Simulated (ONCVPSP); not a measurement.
gallium ONCV: all-electron and pseudo phase curves

```json
{
 "Element": "Ga (Z = 31)",
 "Generator": "ONCVPSP 4.0.1",
 "Type": "optimised norm-conserving Vanderbilt (ONCV)",
 "Functional": "LDA (Perdew-Zunger)",
 "Relativity": "scalar-relativistic",
 "Frozen core": "[Ar]",
 "Valence charge": "13",
 "Reference configuration": "3d10 4s2 4p0.5 (charge +0.5)",
 "Partial waves": "4s: rc 1.60 bohr, ncon 3, nbas 8, qcut 4.6 1/bohr, 3 projectors, debl 3.9 Ha; 4p: rc 2.20 bohr, ncon 5, nbas 8, qcut 4.4 1/bohr, 2 projectors, debl 3.7 Ha; 3d: rc 0.80 bohr, ncon 3, nbas 8, qcut 22.1 1/bohr, 3 projectors, debl 1.3 Ha",
 "Local potential": "polynomial inside 0.65 bohr (lpopt 5, dvloc0 0 Ha)",
 "Core correction": "Teter function, parameters optimised by the program"
}
```

The phase is arctan(r·R′/R) of the radial function R(r), unwrapped; energies in Ha, scanned from -2 to 5 Ha. A pole is an energy at which the radial function vanishes at the test radius. The pseudo phase is shifted by a multiple of π to meet the all-electron one at the reference energy, and phase errors are pseudo minus all-electron; the curves can meet again beyond the range given. Levels narrower than the energy grid can be missing from the lists of poles.

```json
{"channel": "s", "radius (bohr)": "1.63", "reference energy (Ha)": "-0.47", "poles, all-electron": "3.22", "poles, pseudo": "3.22", "unbroken range about the reference energy with phases within 0.05 rad": "the whole range", "phase error 1 Ha above the reference energy (rad)": "+0.000"}
{"channel": "p", "radius (bohr)": "2.23", "reference energy (Ha)": "-0.21", "poles, all-electron": "1.23", "poles, pseudo": "0.59, 1.24", "unbroken range about the reference energy with phases within 0.05 rad": "below 0.6", "phase error 1 Ha above the reference energy (rad)": "-3.133"}
{"channel": "d", "radius (bohr)": "0.81", "reference energy (Ha)": "-0.86", "poles, all-electron": "2.98", "poles, pseudo": "2.98", "unbroken range about the reference energy with phases within 0.05 rad": "the whole range", "phase error 1 Ha above the reference energy (rad)": "-0.000"}
```

Note: ghosts flagged at negative energy: s at -74.2 eV; GHOST(+) flagged for p at 16.4 eV. A true bound ghost makes a file unfit for plane-wave use.

Phases in the d channel:

```csv
E (Ha),all-electron,pseudo
-1.98,-0.621,-0.621
-1.80,-0.705,-0.705
-1.62,-0.782,-0.782
-1.44,-0.853,-0.853
-1.26,-0.918,-0.919
-1.08,-0.978,-0.978
-0.90,-1.032,-1.032
-0.72,-1.081,-1.081
-0.54,-1.126,-1.126
-0.36,-1.167,-1.167
-0.18,-1.205,-1.205
0.00,-1.239,-1.239
0.18,-1.271,-1.271
0.36,-1.300,-1.300
0.54,-1.327,-1.327
0.72,-1.352,-1.352
0.90,-1.376,-1.376
1.08,-1.398,-1.398
1.26,-1.418,-1.418
1.44,-1.438,-1.438
1.62,-1.456,-1.456
1.80,-1.474,-1.474
1.98,-1.490,-1.490
2.16,-1.506,-1.506
2.34,-1.521,-1.521
2.52,-1.536,-1.536
2.70,-1.550,-1.550
2.88,-1.563,-1.563
3.06,-1.576,-1.576
3.24,-1.589,-1.589
3.42,-1.601,-1.601
3.60,-1.614,-1.614
3.78,-1.625,-1.625
3.96,-1.637,-1.637
4.14,-1.649,-1.649
4.32,-1.660,-1.660
4.50,-1.671,-1.671
4.68,-1.683,-1.683
4.86,-1.694,-1.694
```

Time and hardware: the ONCVPSP run behind this took 11 s of wall time on one thread (processor not recorded).
